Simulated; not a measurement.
The aim was a calculation of C3H7O3 (SMILES COC(=[OH+])OC), charge +1, singlet, geometry from GFN2-xTB with BLYP/3-21G.

The program was given this input:
Input:
```yaml
crystal:
  periodic: [false, false, false]
  atoms:
    - {symbol: C, position_ang: [2.36032587, 0.21027198, 0.09300496]}
    - {symbol: O, position_ang: [1.14551794, -0.55820417, 0.15594659]}
    - {symbol: C, position_ang: [-0.00951576, -0.02715137, 0.00403954]}
    - {symbol: O, position_ang: [-0.22212090, 1.23115050, -0.21869515]}
    - {symbol: O, position_ang: [-0.99568903, -0.82311189, 0.08402118]}
    - {symbol: C, position_ang: [-2.34622995, -0.34687137, -0.06931354]}
    - {symbol: H, position_ang: [2.39393837, 0.96155530, 0.88501374]}
    - {symbol: H, position_ang: [3.15559100, -0.51563358, 0.25805874]}
    - {symbol: H, position_ang: [2.49053887, 0.66328619, -0.89221433]}
    - {symbol: H, position_ang: [0.55192752, 1.82013155, -0.27546974]}
    - {symbol: H, position_ang: [-2.58196553, 0.38903115, 0.69983258]}
    - {symbol: H, position_ang: [-2.48650404, 0.09427892, -1.05644025]}
    - {symbol: H, position_ang: [-2.97267123, -1.22882050, 0.04465250]}
basis:
  gaussian:
    orbitals_basis: 3-21G.json
hamiltonian:
  xc: blyp
total_charge: 1
```
The basis file holds 3-21G in the JSON format of the Basis Set Exchange.

Output, abridged:

```
Error: YAML parse error: error: line 19 column 5: unknown field `orbitals_basis`, expected one of orbitals, fitting, final_grid, nuclear_model, ghost_atoms, point_charges, symmetry_tolerance_ang, pivot_positions_ang, initial_orbitals, maximum_overlap, occupation
  --> <input>:19:5
   |
17 | basis:
18 |   gaussian:
19 |     orbitals_basis: 3-21G.json
   |     ^ unknown field `orbitals_basis`, expected one of orbitals, fitting, final_grid, nuclear_model, ghost_atoms, point_charges, symmetry_tolerance_ang, pivot_positions_ang, initial_orbitals, maximum_overlap, occupation
20 | hamiltonian:
21 |   xc: blyp
   |
```

Task: What went wrong, and how is it mended?

Result: A key is misspelt. The program stops before any SCF cycle: `Error: YAML parse error: error: line 19 column 5: unknown field 'orbitals_basis', expected one of orbitals, fitting, final_grid, nuclear_model, ghost_atoms, point_charges, symmetry_tolerance_ang, pivot_positions_ang, initial_orbitals, maximum_overlap, occupati`. Mend: orbitals.
Input:
```diff
   gaussian:
-    orbitals_basis: 3-21G.json
+    orbitals: 3-21G.json
 hamiltonian:
```
The mended run converges to -341.92503 Eh.
